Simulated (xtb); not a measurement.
Al$_{2}$Cl$_{2}$F$_{4}$, singlet, geometry from GFN2-xTB (such geometries of metal compounds can be far from the true shape); GFN1-xTB with ALPB(cs2) (xtb 6.7.1).

The xtb input:
```
$ xtb mol.xyz --gfn 1 --alpb cs2 --json

# file mol.xyz
8

Al     1.45964656    -0.00886966     0.00954025
Al    -1.45964656     0.00886966    -0.00954025
Cl     0.00973733     1.60173173    -0.00065421
F      2.23181311    -0.01297337     1.45524415
F      2.25063673    -0.01426459    -1.42594686
Cl    -0.00973733    -1.60173173     0.00065421
F     -2.25063673     0.01426459     1.42594686
F     -2.23181311     0.01297337    -1.45524415
```

Write the output that xtb gives for this input, abridged.


```
   ID    Z sym.   atoms
    1   13 Al     1, 2
    2   17 Cl     3, 6
    3    9 F      4, 5, 7, 8

           -------------------------------------------------
          |                Calculation Setup                |
           -------------------------------------------------

           -------------------------------------------------
          |                 G F N 1 - x T B                 |
           -------------------------------------------------

      * Solvation model:               ALPB
        Solvent                        cs2
        Parameter file                 internal GFN1-xTB/ALPB
        Dielectric constant                2.6400E+00
        Reference state                gsolv [1 M gas/solution]
        Free energy shift                  5.5033E-03 Eh       3.4534E+00 kcal/mol
        Temperature                        2.9815E+02 K
        Density                            1.2600E+00 kg/L
        Solvent mass                       7.6140E+01 g/mol
        Interaction kernel             P16
        Born radius scaling (c1)           1.3403E+00
        Born radii integrator          GBOBC
        Born offset                        0.0000E+00 a0       0.0000E+00 AA
        H-bond correction              false
        Ion screening                  false
        Surface tension                    1.0000E-05 Eh       1.5569E+01 dyn/cm
        Grid points                               230 per atom

          ...................................................
          :                      SETUP                      :
          :.................................................:
          :  # basis functions                  56          :
          :  # atomic orbitals                  52          :
          :  # shells                           20          :
          :  # electrons                        48          :
          :  # halogen bonds                     0          :
          :  max. iterations                   250          :
          :  Hamiltonian                  GFN1-xTB          :
          :  restarted?                      false          :
          :  GBSA solvation                   true          :
          :  PC potential                    false          :
          :  electronic temp.          300.0000000     K    :
          :  accuracy                    1.0000000          :
          :  -> integral cutoff          0.2500000E+02      :
          :  -> integral neglect         0.1000000E-07      :
          :  -> SCF convergence          0.1000000E-05 Eh   :
          :  -> wf. convergence          0.2000000E-04 e    :
          :  Broyden damping             0.4000000          :
          :  net charge                          0          :
          :  unpaired electrons                  0          :
          ...................................................

 iter      E             dE          RMSdq      gap      omega  full diag
   1    -32.1514969 -0.321515E+02  0.711E+00    5.19       0.0  T
   2    -32.1785036 -0.270067E-01  0.396E+00    5.18       1.0  T
   3    -32.1789215 -0.417939E-03  0.838E-01    5.49       1.0  T
   4    -32.1795108 -0.589325E-03  0.119E-01    5.39       1.0  T
   5    -32.1795804 -0.695968E-04  0.907E-03    5.36       3.9  T
   6    -32.1795809 -0.501799E-06  0.383E-03    5.36       9.2  T
   7    -32.1795810 -0.998797E-07  0.476E-04    5.36      74.3  T
   8    -32.1795810 -0.235237E-08  0.141E-06    5.36   25114.7  T
   9    -32.1795810  0.639488E-13  0.702E-07    5.36   50355.1  T

   *** convergence criteria satisfied after 9 iterations ***

         :::::::::::::::::::::::::::::::::::::::::::::::::::::
         ::                     SUMMARY                     ::
         :::::::::::::::::::::::::::::::::::::::::::::::::::::
         :: total energy             -32.126593044049 Eh    ::
         :: total w/o Gsasa/hb       -32.120278941107 Eh    ::
         :: gradient norm              0.019318572866 Eh/a0 ::
[...]
       ...           ...                  ...                  ...
        12        2.0000           -0.5479054             -14.9093
        13        2.0000           -0.5435996             -14.7921
        14        2.0000           -0.5409826             -14.7209
        15        2.0000           -0.5362830             -14.5930
        16        2.0000           -0.5330236             -14.5043
        17        2.0000           -0.5250641             -14.2877
        18        2.0000           -0.5234978             -14.2451
        19        2.0000           -0.5231400             -14.2354
        20        2.0000           -0.5144833             -13.9998
        21        2.0000           -0.5137595             -13.9801
        22        2.0000           -0.5097454             -13.8709
        23        2.0000           -0.5081633             -13.8278
        24        2.0000           -0.4956371             -13.4870 (HOMO)
        25                         -0.2988304              -8.1316 (LUMO)
        26                         -0.2850413              -7.7564
        27                         -0.1166513              -3.1742
        28                         -0.1136195              -3.0917
        29                         -0.1133008              -3.0831
        30                         -0.1103065              -3.0016
        31                         -0.1092530              -2.9729
        32                         -0.1089365              -2.9643
        33                         -0.1052820              -2.8649
        34                         -0.1017116              -2.7677
        35                         -0.0948960              -2.5823
       ...                                ...                  ...
        52                          1.1501895              31.2983
      -------------------------------------------------------------
                  HL-Gap            0.1968068 Eh            5.3554 eV
             Fermi-level           -0.3972337 Eh          -10.8093 eV

  Mulliken/CM5 charges         n(s)   n(p)   n(d)
     1Al    0.65241  0.55287   0.709  1.051  0.588
     2Al    0.65241  0.55287   0.709  1.051  0.588
     3Cl    0.05261  0.12193   1.856  5.103 -0.012
     4F    -0.35251 -0.33740   1.772  5.580  0.000
     5F    -0.35251 -0.33740   1.772  5.580  0.000
     6Cl    0.05261  0.12193   1.856  5.103 -0.012
     7F    -0.35251 -0.33740   1.772  5.580  0.000
     8F    -0.35251 -0.33740   1.772  5.580  0.000

Wiberg/Mayer (AO) data.
largest (>0.10) Wiberg bond orders for each atom

 ---------------------------------------------------------------------------
     #   Z sym  total        # sym  WBO       # sym  WBO       # sym  WBO
 ---------------------------------------------------------------------------
     1  13 Al   3.750 --     4 F    1.041     5 F    1.041     3 Cl   0.768
                             6 Cl   0.768     2 Al   0.121
     2  13 Al   3.750 --     8 F    1.041     7 F    1.041     6 Cl   0.768
                             3 Cl   0.768     1 Al   0.121
     3  17 Cl   1.722 --     1 Al   0.768     2 Al   0.768
     4   9 F    1.139 --     1 Al   1.041
     5   9 F    1.139 --     1 Al   1.041
     6  17 Cl   1.722 --     2 Al   0.768     1 Al   0.768
     7   9 F    1.139 --     2 Al   1.041
     8   9 F    1.139 --     2 Al   1.041
 ---------------------------------------------------------------------------

Topologies differ in total number of bonds
Writing topology from bond orders to xtbtopo.mol

 dipole moment from electron density (au)
     X       Y       Z
   0.0000   0.0000  -0.0000  total (Debye):    0.000

           -------------------------------------------------
          | TOTAL ENERGY              -32.126593044049 Eh   |
          | GRADIENT NORM               0.019318572866 Eh/α |
          | HOMO-LUMO GAP               5.355385167936 eV   |
           -------------------------------------------------

normal termination of xtb
```
